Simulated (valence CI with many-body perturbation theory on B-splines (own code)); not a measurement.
**Mt77+ in brief**

Level of theory: valence CI with perturbative core correlation (CI+MBPT): four valence electrons over a frozen Dirac-Fock core [Ar] 3d10, a basis of 11 s, 11 p, 9 d, 7 f, 5 g, 2 h, 1 i functions for each j, with the one-electron correlation potential Σ1 (screened to all orders), the two-electron term Σ2, the three-electron term Σ3, Breit, model QED; selected single and double excitations, second order for the rest (own B-spline code, finite nucleus).

No measured spectrum was set against this ion. As an estimate, large intervals hold to a few tenths of a per cent, small ones and those within an open d or f shell to about a per cent.

Levels are named by their leading jj configuration (3d3/2^4 stands for four electrons in 3d with j = 3/2), which in mixed levels can hold well under half, so a name can repeat and another be missing.

Rates and lifetimes use the calculated energies. Strong lines usually hold to 10 to 20 %, long lifetimes can be off by a factor of two.

**Question.** What is the ground level?

**Answer.** (4s^2 4p1/2^2) J=0, composition 67 % 4s²4p² ³P + 33 % 4s²4p² ¹S.

**Question.** How well does LS coupling describe the low levels?

**Answer.** Among the lowest 20 levels the leading LS term, summed over configurations, holds 54 % on average. For single configurations the figures are 53 % in LS and 99 % in jj coupling. Terms mix most in the J = 2 level at 11839 × 10³ cm⁻¹, where the leading one holds 26 %.

**Question.** Where does the other parity begin?

**Answer.** At (4s 4p1/2^2 4p3/2) J=2, 8119.0 × 10³ cm⁻¹.

**Question.** What is the ionisation energy?

**Answer.** 7037.7 eV; NIST lists 7030 ± 120 eV (theoretical).

**Question.** What are the static dipole polarisabilities of the lowest levels?

**Answer.** (4s^2 4p1/2^2) J=0 0.00239 bohr³, of which the core gives 0.000308.

**Question.** Name the longest-lived excited levels whose lifetime is computed, and their main decay.

**Answer.** (4s^2 4p1/2 4p3/2) J=2 at 6546.3 × 10³ cm⁻¹ lives 1.48 ns, mostly by E2 to (4s^2 4p1/2^2) J=0; (4s^2 4p1/2 4p3/2) J=1 at 6492.0 × 10³ cm⁻¹ lives 353 ps, mostly by M1 to (4s^2 4p1/2^2) J=0.

The run behind this needed 3.5 min of wall time on one thread of Arm Neoverse V1. The host was shared with other jobs.
